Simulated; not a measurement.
The gradient vanishes at this geometry of [In(O)H2]− (point group C2v).

```xyz
4

In     0.0432     0.0000    -0.0016
O      1.9714     0.0000    -0.0644
H     -1.0073     1.4659     0.0330
H     -1.0073    -1.4659     0.0330
```
Charge -1, spin multiplicity 1.

Task: Is this stationary point a minimum or a saddle point for PBE/def2-TZVPD with def2 ECPs, restricted as run? Give the evidence from the Hessian.

Result: Minimum. Vibrational wavenumbers (cm⁻¹): 343, 428, 584, 671, 1435, 1511.
